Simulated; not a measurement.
## Energy profile

The step: C₂H₅BF₂ ([CH3][CH2][B]([F])[F]) → BHF₂ ([F][BH][F]) + C₂H₄ (C=C); bonds formed: B1–H4; bonds broken: B1–C2, C3–H4 (atoms numbered as in the saddle structure below).

| atom | x (Å) | y (Å) | z (Å) |
| --- | --- | --- | --- |
| B1 | -0.5192 | 0.6931 | 0.4368 |
| C2 | 0.9938 | -0.2137 | 0.0751 |
| C3 | -0.0639 | -0.7568 | -0.6356 |
| H4 | -1.4394 | 0.1397 | -0.2474 |
| F5 | -0.3518 | 1.9712 | -0.0193 |
| F6 | -0.7998 | 0.5129 | 1.7628 |
| H7 | 1.6649 | 0.4826 | -0.4080 |
| H8 | 1.3102 | -0.6716 | 1.0018 |
| H9 | -0.5725 | -1.6484 | -0.2871 |
| H10 | -0.2224 | -0.5089 | -1.6789 |

Electronic energies by CCSD(T) at an estimated basis limit (MP2 extrapolated from triple and quadruple zeta, plus CCSD(T) − MP2 in triple zeta), on PBE0-D4/def2-TZVP structures; C2H5BF2, singlet; no counterpoise correction. Computed with an electronic-structure code (basis: def2-TZVPP and def2-QZVPP); correlated methods freeze the cores. Extrapolation: Hartree–Fock as exp(−7.88 √X), correlation as X^−2.97.

Q: Give the profile in kcal/mol, counted from the start structure. (To be estimated.)

A: Computed:
| point | kcal/mol |
| --- | --- |
| start structure | 0.00 |
| saddle | 62.16 |
| end structure | 33.61 |
| separated: BHF2 (linked as [F][BH][F]; B1, H4, F5, F6; singlet) + C2H4 (linked as [CH2][CH2]; C2, C3, H7, H8, H9, H10; singlet) | 35.96 |

T1 diagnostic: at most 0.014.

For scale, one of the runs: CCSD(T)/def2-TZVPP, 225 basis functions, launched by `dft run in.yaml --threads 4 --pin off --events-out ev --progress --plain --max-ram 9574MiB`. The run took 76 s on 4 CPU threads of an Intel Xeon (shared host), with 4 GiB of host memory at its peak.
